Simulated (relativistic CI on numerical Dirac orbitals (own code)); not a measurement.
# Energy levels of Pa IV

Method of calculation: Dirac-Coulomb-Breit CI, orbitals from a KLI potential per configuration, model QED, valence Slater integrals scaled by 0.85, P86 correlation energy added to each configuration (own radial code, finite nucleus).

Configuration list (outside the closed core [Xe] 4f14 5d10 6s2): 5f²6p⁶, 5f6p⁶6d, 5f6p⁶7s, 5f6p⁶7p, 5f6p⁶5g, 6p⁶6d7p, 5f²6p⁵6d, 5f6p⁶8s, 5f6p⁶7d, 6p⁶6d6f, 6p⁶7s7p, 5f6p⁶6f, 5f6p⁶8p, 5f6p⁶9s, 5f6p⁶8d, 5f6p⁶7f, 5f6p⁶9p, 5f³6p⁵, 5f²6p⁵6f, 5f²6p⁵7s, 6p⁶6f7s, 6p⁶5g6f, 6p⁶6d², 6p⁵6d³, 6p⁶6d7s, 6p⁵6d²7s, 6p⁶7s², 6p⁵6d7s², 6p⁶6f², 6p⁵6d6f², 6p⁶5g6d, 6p⁵5g6d², 6p⁶5g², 6p⁵5g²6d, 6p⁶7p², 6p⁵6d7p². Double excitations out of closed p, d and f shells are left out; levels of such configurations are missing from the list, as are those of other unlisted configurations, and high levels can miss mixing partners. These lack a partner that the ground configuration has and come out too high: 5f²6p⁵6f, 5f²6p⁵7s.

The lowest level is 5f²6p⁶ ³H4, with 89 % of that term; Hund's rules for 5f²6p⁶ give ³H with J = 4, in agreement.

```csv
No.,Configuration,Term,J,E (eV),%,Landé g,jj configuration (%)
1,5f²6p⁶,³H,4,0.0000,89,0.821,5f5/2^2 (95)
2,5f²6p⁶,³F,2,0.3953,87,0.704,5f5/2^2 (82)
3,5f²6p⁶,³H,5,0.5163,99,1.033,5f5/2 5f7/2 (99)
4,5f²6p⁶,³F,3,0.7900,98,1.083,5f5/2 5f7/2 (98)
5,5f²6p⁶,³F,4,0.8240,48,1.106,5f5/2 5f7/2 (94)
6,5f²6p⁶,³H,6,0.9911,97,1.162,5f7/2^2 (72)
7,5f²6p⁶,³F,4,1.4408,50,1.122,5f7/2^2 (97)
8,5f²6p⁶,¹D,2,1.5816,59,1.110,5f5/2 5f7/2 (69)
9,5f6p⁶6d,³H°,4,1.6309,58,0.890,5f5/2 6d3/2 (91)
10,5f6p⁶6d,³F°,2,1.6811,70,0.767,5f5/2 6d3/2 (93)
11,5f²6p⁶,³P,0,1.7166,88,,5f5/2^2 (74)
12,5f²6p⁶,³P,1,1.9386,94,1.501,5f5/2 5f7/2 (94)
13,5f6p⁶6d,³G°,3,2.0949,62,0.863,5f5/2 6d3/2 (80)
14,5f6p⁶6d,¹G°,4,2.1271,44,0.961,5f5/2 6d5/2 (51)
15,5f6p⁶6d,³F°,3,2.2619,71,0.995,5f5/2 6d5/2 (62)
16,5f²6p⁶,¹I,6,2.2886,96,1.004,5f5/2 5f7/2 (72)
17,5f²6p⁶,³P,2,2.3281,67,1.351,5f7/2^2 (82)
18,5f6p⁶6d,³H°,5,2.3681,98,1.033,5f5/2 6d5/2 (52)
19,5f6p⁶6d,¹D°,2,2.5201,55,0.956,5f5/2 6d5/2 (63)
20,5f6p⁶6d,³G°,4,2.6370,79,1.083,5f7/2 6d3/2 (53)
21,5f6p⁶6d,³D°,1,2.6753,84,0.597,5f5/2 6d3/2 (74)
22,5f6p⁶6d,³F°,4,2.8218,61,1.165,5f7/2 6d5/2 (87)
23,5f6p⁶6d,³H°,6,3.0046,98,1.167,5f7/2 6d5/2 (98)
24,5f6p⁶6d,³D°,3,3.0422,57,1.181,5f7/2 6d3/2 (60)
25,5f6p⁶6d,³D°,2,3.0478,83,1.185,5f7/2 6d3/2 (66)
26,5f6p⁶6d,³G°,5,3.1370,93,1.190,5f7/2 6d5/2 (62)
27,5f6p⁶6d,³P°,1,3.1934,83,1.381,5f5/2 6d5/2 (80)
28,5f6p⁶6d,³P°,0,3.2119,97,,5f5/2 6d5/2 (97)
29,5f6p⁶6d,³P°,2,3.5670,81,1.423,5f7/2 6d5/2 (68)
30,5f6p⁶6d,¹F°,3,3.6907,49,1.126,5f7/2 6d5/2 (90)
```

Energies count from the lowest computed level; ° marks odd parity. Filled j subshells are mostly left out of the jj labels.

The mean weight of the leading LS term, summed over parents, in these 30 levels is 77 %, and that of the leading jj configuration (from the same eigenvectors) 78 %.

Correlation outside the listed configurations is missing or only estimated: errors of thousands of cm⁻¹ between configurations and terms are usual at this charge. Rates and lifetimes follow the computed energies and can be off by large factors. The fine structure of a lone outer electron comes out too small, for d and f at times inverted, and misplaced configurations move strength between like terms.

Landé's interval rule says that E(J) − E(J−1) = AJ with one A. For the ground term the intervals give A = 832.8, 638.2 cm⁻¹ for J = 5, 6; the multiplet is regular.

LS names give the leading component of a level, which can be under half, so a name can repeat, a term be missing and a line seem to break the LS rules.

Run time: the calculation behind this needed 8.9 s (wall time) on one thread of Arm Neoverse V2. The host was shared with other jobs, which can slow a run.
